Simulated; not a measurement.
Basis sets compared for (Et2Ga-mu-NMe2)2 (C12H32Ga2N2). Total charge 0; singlet. Geometry r2SCAN-D4/def2-SVP. The program on 2 threads of AMD EPYC 7R13 on a shared host and a share (18 GiB) of an NVIDIA H100 80GB HBM3; times are rough, and most runs start from earlier orbitals.

```xyz
48

Ga   -1.408    0.209    0.215
C    -2.958   -0.506   -0.804
C    -3.863    0.593   -1.374
C    -1.664    1.605    1.605
C    -2.779    1.273    2.604
N    -0.231   -1.308    0.900
C    -0.609   -2.616    0.358
C    -0.126   -1.388    2.358
Ga    1.407   -0.503   -0.016
C     2.218   -1.821   -1.265
C     3.372   -1.277   -2.115
C     2.428    0.524    1.348
C     3.666    1.264    0.829
N     0.131    0.748   -1.013
C     0.482    2.168   -0.940
C    -0.094    0.364   -2.409
H    -2.620   -1.178   -1.613
H    -3.541   -1.149   -0.117
H    -4.747    0.188   -1.897
H    -4.236    1.264   -0.582
H    -3.327    1.230   -2.099
H    -1.904    2.550    1.082
H    -0.717    1.802    2.140
H    -3.740    1.087    2.094
H    -2.550    0.365    3.187
H    -2.954    2.085    3.333
H     0.144   -3.389    0.602
H    -0.700   -2.571   -0.738
H    -1.582   -2.955    0.762
H     0.659   -2.104    2.669
H     0.124   -0.405    2.782
H    -1.078   -1.725    2.812
H     2.573   -2.678   -0.662
H     1.433   -2.238   -1.923
H     4.207   -0.922   -1.489
H     3.786   -2.037   -2.802
H     3.059   -0.421   -2.737
H     2.730   -0.191    2.136
H     1.747    1.235    1.851
H     3.412    1.998    0.045
H     4.192    1.819    1.626
H     4.398    0.569    0.386
H     1.390    2.390   -1.533
H     0.674    2.465    0.101
H    -0.333    2.807   -1.331
H    -0.920    0.947   -2.860
H    -0.358   -0.701   -2.481
H     0.810    0.531   -3.025
```

The 6-31G sets use Cartesian d functions. Single mean-field runs in def2-SVP, def2-TZVP are fitted with def2-universal-jkfit.

Binding counts from free atoms (Ga doublet, C triplet, N quartet, H doublet) in the same basis, without a counterpoise term.

```
           level  functions  energy (Eh)  HOMO (eV)  LUMO (eV)  binding per atom (eV)  wall time
        HF/6-31G        248   -4427.6335      -9.36       4.00                   2.83      7.5 s
 PBE-D4/def2-SVP        420   -4433.5510      -5.19       0.07                   4.03        7 s
PBE0-D4/def2-SVP        420   -4433.7495      -6.45       0.90                   3.99      8.5 s
```

**Question.** Estimate the rows for HF/def2-TZVP, PBE-D4/def2-TZVP (with forces), PBE0-D4/def2-TZVP.

**Answer.** 
```
                         level  functions  energy (Eh)  HOMO (eV)  LUMO (eV)  binding per atom (eV)  wall time
                  HF/def2-TZVP        722   -4428.6892      -9.46       3.14                   2.91      9.5 s
PBE-D4/def2-TZVP (with forces)        722   -4434.6818      -5.28      -0.30                   4.00       12 s
             PBE0-D4/def2-TZVP        722   -4434.8608      -6.49       0.50                   3.95       11 s
```
